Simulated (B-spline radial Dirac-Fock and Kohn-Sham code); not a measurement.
## Core and valence levels of Fr²⁸⁺

System: francium as Fr²⁸⁺, [Kr] 4d10 4f13; nuclear rms radius 5.6951 fm (A = 223).

Input of the calculation (task.json; shells as n, l, electrons):

```json
{"items": [{
  "Z": 87,
  "q": 28,
  "cfg": [[1, 0, 2], [2, 0, 2], [2, 1, 6], [3, 0, 2], [3, 1, 6], [3, 2, 10], [4, 0, 2], [4, 1, 6], [4, 2, 10], [4, 3, 13]],
  "A": 223,
  "rrms": 5.6951,
  "do": ["binding"]
}]}
```

Run with: `python xray_run.py task.json out`

These are calculated numbers from a radial atomic solver; the model is Dirac-Fock energy differences between relaxed states, corrected for Breit and QED terms. The model has no electron correlation. Energies are counted from the vacuum level.

All terms are in eV, carry their sign (relaxation lowers the binding energy) and add up to the binding energy; ⟨r⟩ is the mean radius of the orbital in the initial state.

```tsv
subshell	−ε (Koopmans)	relaxation	Breit	QED	binding energy	⟨r⟩ (bohr)
K	102657.4	-83.52	-394.85	-210.21	101968.9	0.015
L1	19593.6	-44.60	-47.84	-33.63	19467.6	0.061
L2	18861.9	-49.82	-79.04	-1.84	18731.2	0.050
L3	15946.4	-44.93	-44.12	-4.16	15853.2	0.060
M1	5496.4	-20.04	-9.56	-7.97	5458.8	0.159
M2	5166.5	-21.36	-16.01	-0.70	5128.5	0.150
M3	4495.3	-18.84	-8.44	-1.13	4466.9	0.167
M4	3968.6	-21.99	-7.29	0.52	3939.8	0.145
M5	3829.7	-21.12	-4.89	0.16	3803.8	0.150
N1	1934.1	-4.48	-2.46	-2.14	1925.1	0.347
N2	1786.9	-4.59	-4.01	-0.18	1778.2	0.346
N3	1610.1	-3.62	-1.99	-0.30	1604.2	0.377
N4	1371.8	-3.85	-1.50	0.12	1366.6	0.374
N5	1338.0	-3.55	-0.92	0.03	1333.6	0.384
N6,7	1023.8	-4.03	-0.18	0.08	1019.7	0.375
```

For the deepest level, K (1s), the Breit terms make up -0.387 % of the binding energy, QED -0.206 % and orbital relaxation -0.082 %.

Spin-orbit splittings: 2p 2878.0 eV, 3p 661.6 eV, 3d 136.0 eV, 4p 173.9 eV, 4d 33.01 eV.

Going to the tabulated ground configuration of the next ion removes an electron from N6,7 (4f), computed at 1019.7 eV. NIST lists 980 ± 50 eV as the ionisation energy of this species (theoretical), -39.71 eV from the computed value, within the stated uncertainty.
